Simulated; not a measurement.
Effect of the nuclear size on neutral thorium, [Rn] 6d2 7s2. All-electron calculation, Dirac Kohn-Sham, PBE, spin-unpolarised, spherical densities, finite nucleus; open shells are shared between the two j in proportion to 2j + 1; Fermi nuclear charge, rms radius 5.7848 fm. Program: a radial shooting solver on a logarithmic mesh with Libxc functionals. The rms radius is varied about that value; shifts are against it.

rms radius (fm)  total energy shift (eV)  density at nucleus (e/bohr^3)  1s1/2 shift (meV)  2s1/2 shift (meV)  6s1/2 shift (meV)  6p1/2 shift (meV)  7s1/2 shift (meV)  6d5/2 shift (meV)  7p1/2 (empty) shift (meV)
4.7378                              -101                      5.808e+06             -39300              -6490              -17.7               1.58              -1.58               1.47                      0.606
5.6055                             -18.0                      5.306e+06              -6990              -1150              -3.15              0.279             -0.280              0.261                      0.108
5.7848                                 0                      5.217e+06              0.000              0.000              0.000              0.000              0.000              0.000                      0.000
5.9815                              20.0                      5.124e+06               7790               1280               3.51             -0.311              0.312             -0.291                     -0.120
6.8839                               116                       4.75e+06              45000               7420               20.3              -1.79               1.80              -1.68                     -0.692

Slopes of the eigenvalues against <r^2> in GHz/fm^2, as finite differences over the two radii next to the reference (eigenvalue slopes, not the field-shift constants of lines): 1s1/2 821000, 2s1/2 135000, 6s1/2 370, 6p1/2 -32.8, 7s1/2 32.8, 6d5/2 -30.6, 7p1/2 (empty) -12.6.

Time and hardware: 5 timed runs behind this took 0.28 s of wall time each, on one thread (processor not recorded).
